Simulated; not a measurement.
Results of a calculation; reference values are marked as such.
Hg2+, configuration [Kr] 4d10 4f14 5s2 5p5 5d10 6s1 (not the ground configuration).

Level of theory: Dirac Kohn-Sham, PBE, spin-unpolarised, spherical densities, finite nucleus; open shells are shared between the two j in proportion to 2j + 1; Fermi nuclear charge, rms radius 5.4648 fm (a radial shooting solver on a logarithmic mesh with Libxc functionals).

Energy parts (eV):
total: -534808.98
kinetic: 616527.00
electron-nucleus: -1346923.99
Hartree: 205730.75
exchange-correlation: -10142.74

Orbitals (lengths in bohr, moments of r in powers of bohr):
| orbital | occ. | eigenvalue (eV) | <r^2> | small-component weight |
|---|---|---|---|---|
| 1s1/2 | 2 | -83023.28 | 0.0003810 | 9.25e-02 |
| 2s1/2 | 2 | -14724.87 | 0.005741 | 2.13e-02 |
| 2p1/2 | 2 | -14133.43 | 0.004054 | 2.14e-02 |
| 2p3/2 | 4 | -12185.77 | 0.005239 | 1.89e-02 |
| 3s1/2 | 2 | -3513.812 | 0.03725 | 7.11e-03 |
| 3p1/2 | 2 | -3246.318 | 0.03392 | 7.06e-03 |
| 3p3/2 | 4 | -2814.919 | 0.04031 | 6.36e-03 |
| 3d3/2 | 4 | -2370.356 | 0.03086 | 6.24e-03 |
| 3d5/2 | 6 | -2277.911 | 0.03259 | 6.05e-03 |
| 4s1/2 | 2 | -792.8454 | 0.1800 | 2.42e-03 |
| 4p1/2 | 2 | -677.9447 | 0.1832 | 2.33e-03 |
| 4p3/2 | 4 | -573.7725 | 0.2154 | 2.06e-03 |
| 4d3/2 | 4 | -385.5670 | 0.2262 | 1.86e-03 |
| 4d5/2 | 6 | -366.1370 | 0.2375 | 1.79e-03 |
| 5s1/2 | 2 | -142.7447 | 0.9054 | 6.29e-04 |
| 4f5/2 | 6 | -123.9263 | 0.2759 | 1.42e-03 |
| 4f7/2 | 8 | -119.7244 | 0.2836 | 1.39e-03 |
| 5p1/2 | 1.66667 | -104.5720 | 1.051 | 5.45e-04 |
| 5p3/2 | 3.33333 | -85.9439 | 1.264 | 4.62e-04 |
| 5d3/2 | 4 | -33.8652 | 2.164 | 2.80e-04 |
| 5d5/2 | 6 | -31.7815 | 2.321 | 2.62e-04 |
| 6s1/2 | 1 | -24.9973 | 5.988 | 1.01e-04 |

The highest occupied level is 6s1/2 at -24.997 eV. The electron density at the nucleus is 2.324e+06 e/bohr^3. Summed over all electrons, <r^2> = 44.85 bohr^2, which gives a Langevin (diamagnetic) susceptibility term of -35.5 x 10^-6 cm^3/mol.

Timing: the calculation behind this needed 0.17 s on one thread (processor not recorded).
